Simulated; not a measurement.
Values are calculated unless marked as measured or tabulated.
At20+, configuration [Kr] 4d10 4f14 5s2 5p3 (the NIST ground configuration). Code: a radial shooting solver on a logarithmic mesh with Libxc functionals. Model: non-relativistic Kohn-Sham, TPSS, spin-polarised, spherical densities, point nucleus; open shells are filled with parallel spins first (spin-orbit coupling, left out, can overturn this in heavy ions); meta-GGA in the generalised Kohn-Sham scheme; relativity is left out, which matters for an element this heavy.

Radial electron density D(r) = 4 pi r^2 rho(r):

r (bohr),D(r) (e/bohr),spin D(r)
0.001499,9.675,-0.0000149
0.001967,15.39,0.0000218
0.002562,23.60,0.000158
0.003336,35.09,0.000578
0.004343,50.17,0.00176
0.005701,68.77,0.00499
0.007423,87.46,0.0128
0.009666,102.6,0.0309
0.01259,109.7,0.0692
0.01639,107.3,0.141
0.02151,101.5,0.260
0.02801,105.7,0.396
0.03648,126.9,0.465
0.0475,150.8,0.343
0.06234,151.5,0.0625
0.08118,132.9,0.0569
0.1057,132.9,0.604
0.1376,147.7,0.869
0.1807,125.1,0.107
0.2352,91.36,0.348
0.3063,98.71,1.79
0.3989,94.53,0.767
0.5236,51.12,0.393
0.6817,21.82,4.30
0.8877,10.50,5.13
1.156,3.024,1.86
1.517,0.2770,0.187
1.976,0.006664,0.00487

D(r) has 4 maxima, at r = 0.0133, 0.0549, 0.140, 0.345 bohr, and minima at 0.0229, 0.0923, 0.251 bohr, inside which lie 1.92, 11.37, 30.80 electrons.

Time and hardware: the run behind this took 0.22 s of wall time on one thread (processor not recorded).
